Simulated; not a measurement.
Two structures of C2H7BOS, closed shell, reached by relaxing down either side of one saddle point (PBE0-D4/def2-TZVP). Energies are electronic, without zero-point energy. Computed with an electronic-structure code (basis: def2-TZVPP and def2-QZVPP); correlated methods freeze the cores. Extrapolation: Hartree–Fock as exp(−7.88 √X), correlation as X^−2.97. First:

```tsv
atom	x (Å)	y (Å)	z (Å)
B1	-0.2512	0.2101	0.7524
O2	0.3014	1.0531	-0.1553
C3	0.7065	0.6020	-1.4309
S4	-0.7293	0.9121	2.3573
H5	-0.3389	2.1707	2.0957
C6	-0.4948	-1.3175	0.4891
H7	1.1102	1.4585	-1.9705
H8	-0.1369	0.1943	-1.9955
H9	1.4827	-0.1647	-1.3538
H10	-1.1507	-1.4617	-0.3765
H11	-0.9451	-1.8321	1.3385
H12	0.4462	-1.8246	0.2496
```

Second:

| atom | x (Å) | y (Å) | z (Å) |
| --- | --- | --- | --- |
| B1 | -0.4070 | 0.0266 | 1.0749 |
| O2 | -0.1494 | 1.0604 | -0.1315 |
| C3 | 0.7804 | 0.7857 | -1.1958 |
| S4 | -0.2565 | 0.8567 | 2.5404 |
| H5 | 0.1052 | 1.8265 | 0.4306 |
| C6 | -0.7081 | -1.3990 | 0.5170 |
| H7 | 0.7977 | 1.6425 | -1.8665 |
| H8 | 0.4074 | -0.0896 | -1.7204 |
| H9 | 1.7729 | 0.5903 | -0.7871 |
| H10 | -1.4800 | -1.3858 | -0.2602 |
| H11 | -1.0453 | -2.0517 | 1.3216 |
| H12 | 0.1826 | -1.8624 | 0.0771 |

Task: Which bonds change from the first to the second?

Result: C₂H₇BOS ([CH3][O][B]([CH3])[SH]) → CH₃BS ([CH3][B][S]) + CH₄O ([CH3][OH]) (still joined by a long B–O bond); bonds formed: O2–H5; bonds broken: S4–H5; bonds weakened to dative contacts: B1–O2.

Task: Give the saddle point's structure and its height above each. (Judge from chemistry; the value comes from the calculation.)

Result: Computed: 42.08 kcal/mol above the first and 6.49 kcal/mol above the second (CCSD(T) at an estimated basis limit (MP2 extrapolated from triple and quadruple zeta, plus CCSD(T) − MP2 in triple zeta)).
B1  (-0.412, 0.038, 0.928)
O2  (-0.145, 1.043, -0.162)
C3  (0.792, 0.809, -1.215)
S4  (-0.207, 0.995, 2.362)
H5  (0.086, 1.692, 0.773)
C6  (-0.736, -1.427, 0.523)
H7  (0.790, 1.680, -1.868)
H8  (0.472, -0.070, -1.774)
H9  (1.791, 0.647, -0.805)
H10  (-1.524, -1.469, -0.236)
H11  (-1.051, -2.018, 1.383)
H12  (0.144, -1.919, 0.092)
(Å)

No T1 diagnostic of these runs exceeds 0.015.

Labels in which every atom is bracketed show which atoms are joined, not bond orders.

For scale, one of the runs: CCSD(T)/def2-TZVPP, 264 basis functions, launched by `dft run in.yaml --threads 8 --pin off --events-out ev --progress --plain --max-ram 19148MiB`. The run took 76 s on 8 CPU threads of an Arm Neoverse V2 (shared host), with 6.6 GiB of host memory at its peak.
